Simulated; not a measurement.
Mc I, 115 electrons, occupied as [Rn] 5f14 6d8 7s2 7p3 6f2 (a chosen configuration; the ground configuration is not known).

Calculated with a radial shooting solver on a logarithmic mesh with Libxc functionals: scalar-relativistic Kohn-Sham, PBE, spin-unpolarised, spherical densities, finite nucleus; Fermi nuclear charge, rms radius 6.1 fm (estimated from 0.836 A^(1/3) + 0.57 fm).

Energy parts (eV):
total: -1372115.38
kinetic: 1862054.17
electron-nucleus: -3695609.37
Hartree: 480968.30
exchange-correlation: -19528.48

Orbitals (lengths in bohr, moments of r in powers of bohr; r(max) is where P^2 peaks):
| orbital | occ. | eigenvalue (eV) | <1/r> | <r> | r(max) |
|---|---|---|---|---|---|
| 1s | 2 | -206872.8 | 201.2 | 0.009300 | 0.004877 |
| 2s | 2 | -42714.04 | 47.48 | 0.03910 | 0.03246 |
| 2p | 6 | -31438.81 | 32.56 | 0.04012 | 0.03070 |
| 3s | 2 | -11543.21 | 16.76 | 0.1025 | 0.09458 |
| 3p | 6 | -8547.368 | 12.76 | 0.1131 | 0.1042 |
| 3d | 10 | -6831.240 | 11.41 | 0.1048 | 0.08664 |
| 4s | 2 | -3360.827 | 7.304 | 0.2186 | 0.2100 |
| 4p | 6 | -2392.850 | 5.822 | 0.2478 | 0.2376 |
| 4d | 10 | -1740.807 | 5.189 | 0.2562 | 0.2407 |
| 4f | 14 | -1149.449 | 4.818 | 0.2425 | 0.2023 |
| 5s | 2 | -913.3415 | 3.470 | 0.4292 | 0.4171 |
| 5p | 6 | -588.9827 | 2.797 | 0.5004 | 0.4818 |
| 5d | 10 | -348.9219 | 2.394 | 0.5621 | 0.5289 |
| 6s | 2 | -195.1684 | 1.609 | 0.8596 | 0.8163 |
| 5f | 14 | -130.9604 | 1.975 | 0.6546 | 0.5765 |
| 6p | 6 | -103.8416 | 1.240 | 1.068 | 0.9911 |
| 6d | 8 | -37.8415 | 0.9175 | 1.408 | 1.233 |
| 7s | 2 | -31.6120 | 0.6713 | 1.925 | 1.748 |
| 7p | 3 | -13.5760 | 0.4704 | 2.672 | 2.357 |
| 6f | 2 | -0.5102 | 0.1487 | 9.288 | 8.578 |

The highest occupied level is 6f at -0.510 eV. The density falls to 0.001 e/bohr^3 at r = 4.66 bohr.

Time and hardware: the run behind this needed 0.32 s on one thread (processor not recorded).
